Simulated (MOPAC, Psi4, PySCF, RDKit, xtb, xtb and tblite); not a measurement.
Two geometries of SMILES C=Cc1ccccc1-c1cccs1 (C₁₂H₁₀S), relaxed at GFN2-xTB with one dihedral held; other torsions can differ between them too.

Structure A

```
23

C      1.8484     2.3970    -0.4141
C      1.1001     1.5363     0.2572
C      1.1462     0.0820     0.0569
C      2.3470    -0.5857     0.2755
C      2.4303    -1.9628     0.1940
C      1.2934    -2.7022    -0.0889
C      0.0908    -2.0579    -0.2957
C     -0.0078    -0.6675    -0.2280
C     -1.2916    -0.0329    -0.4664
C     -1.5725     1.1953    -0.9983
C     -2.9539     1.4619    -1.0930
C     -3.7179     0.4400    -0.6303
S     -2.7664    -0.8781    -0.0791
H      1.7940     3.4585    -0.2404
H      2.5565     2.0673    -1.1569
H      0.3654     1.8867     0.9728
H      3.2245    -0.0035     0.5177
H      3.3745    -2.4584     0.3642
H      1.3441    -3.7793    -0.1459
H     -0.7976    -2.6321    -0.5174
H     -0.8146     1.8759    -1.3402
H     -3.3578     2.3764    -1.4897
H     -4.7865     0.3727    -0.5797
```

Structure B

```
23

C      2.2607     2.2453    -0.4122
C      1.3378     1.5646     0.2423
C      1.1543     0.1047     0.1061
C      1.8655    -0.7197     0.9695
C      1.7881    -2.0970     0.8761
C      0.9965    -2.6718    -0.1042
C      0.2904    -1.8666    -0.9739
C      0.3503    -0.4740    -0.8872
C     -0.4067     0.3284    -1.8328
C     -0.9282     1.5852    -1.7011
C     -1.6220     2.0286    -2.8454
C     -1.6212     1.1125    -3.8468
S     -0.7815    -0.3184    -3.4078
H      2.4050     3.3022    -0.2642
H      2.8967     1.7707    -1.1412
H      0.7193     2.0499     0.9894
H      2.4915    -0.2632     1.7231
H      2.3486    -2.7174     1.5593
H      0.9310    -3.7460    -0.1915
H     -0.3268    -2.3137    -1.7401
H     -0.8414     2.1729    -0.8066
H     -2.0997     2.9897    -2.9166
H     -2.0643     1.1835    -4.8201
```

Question: Which is lower in energy at the level B3LYP-D3(BJ)/def2-SVP // GFN2-xTB run with Psi4, and by how much?

Answer: A is lower, by 3.55 kcal/mol (dihedral C1–C2–C3–C4: 60° in A, 90° in B).

E(B) − E(A) in kcal/mol at the other levels, on the same two geometries: GFN2-xTB (xtb and tblite) 1.95; MMFF94 // GFN2-xTB (RDKit) 1.38; B3LYP/def2-SVP // GFN2-xTB (Psi4) 3.56; PBE/def2-SVP // GFN2-xTB (Psi4) 3.66; PBE-D3(BJ)/def2-SVP // GFN2-xTB (Psi4) 3.64; UFF // GFN2-xTB (RDKit) 2.69; AM1, restricted, heats of formation // GFN2-xTB (MOPAC) 1.43; PM3, restricted, heats of formation // GFN2-xTB (MOPAC) 1.08; GFN1-xTB // GFN2-xTB (xtb) 1.77; restricted B3LYP/6-31G*, spherical d, density fitting // GFN2-xTB (PySCF) 3.83; restricted LDA (SVWN5)/6-31G*, spherical d, density fitting // GFN2-xTB (PySCF) 4.44.
